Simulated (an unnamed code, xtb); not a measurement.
## A geometry optimisation of CH3ClF2Sn with r2SCAN-D4/def2-SVP

The starting geometry of this gas-phase singlet has its atoms placed at random.

```yaml
atoms:
  - { symbol: C, position_ang: [1.4463, -0.3402, 1.0189] }
  - { symbol: Cl, position_ang: [-1.1524, -0.8008, -1.7680] }
  - { symbol: F, position_ang: [0.4567, 0.7164, 1.5480] }
  - { symbol: F, position_ang: [-1.0517, -0.8624, 1.4310] }
  - { symbol: Sn, position_ang: [-0.4096, 0.5805, 0.0964] }
  - { symbol: H, position_ang: [-1.6623, -1.4505, -0.1176] }
  - { symbol: H, position_ang: [1.2433, 1.1277, -1.5359] }
  - { symbol: H, position_ang: [-1.3488, 1.3419, 1.4378] }
```

Problem. Guess where an optimisation with r2SCAN-D4/def2-SVP ends from this start.

Solution. It loosens into CH2ClFSn + FH, which stay close as a complex. Contacts that open: F3–Sn5 (1.70 → 3.03 Å), F4–Sn5 (2.07 → 3.03 Å). Contacts that close: C1–F3 (1.54 → 1.29 Å), F4–H6 (1.77 → 0.96 Å), Sn5–H7 (2.39 → 1.72 Å).

The energy falls by 10.48 eV over 20 steps:

```json
{"step": "1", "E − E(last) (eV)": "10.479"}
{"step": "3", "E − E(last) (eV)": "4.233"}
{"step": "5", "E − E(last) (eV)": "1.821"}
{"step": "7", "E − E(last) (eV)": "0.545"}
{"step": "9", "E − E(last) (eV)": "0.226"}
{"step": "12", "E − E(last) (eV)": "0.023"}
{"step": "14", "E − E(last) (eV)": "0.010"}
{"step": "16", "E − E(last) (eV)": "0.001"}
{"step": "18", "E − E(last) (eV)": "0.000"}
{"step": "20", "E − E(last) (eV)": "0.000"}
```

Final geometry (Å):

| atom | x (Å) | y (Å) | z (Å) |
| --- | --- | --- | --- |
| C | 0.9726 | -0.5046 | 1.0920 |
| Cl | -1.2374 | -0.8696 | -1.4621 |
| F | 1.0538 | -0.0393 | 2.2922 |
| F | -1.0685 | -1.3920 | 1.3909 |
| Sn | -0.1741 | 0.9749 | -0.2812 |
| H | -1.2248 | -1.5413 | 0.4578 |
| H | 0.7277 | 1.7317 | -1.5398 |
| H | -1.5280 | 1.9527 | 0.1609 |

From the same start GFN2-xTB ends elsewhere, differing in C1–H7 (1.12 against 3.46 Å here), Cl2–H6 (1.26 against 2.03 Å here), F4–Sn5 (2.06 against 3.03 Å here), F4–H6 (2.38 against 0.96 Å here), Sn5–H7 (2.78 against 1.72 Å here).

From so rough a start the end depends on the optimiser's path, so another program may land elsewhere. The end wasn't checked by frequencies. Atoms past krypton carry core potentials, without spin–orbit terms. Run with the unnamed code, 26 s on 2 threads of Intel(R) Xeon(R) 6975P-C (Granite Rapids), on a shared host.
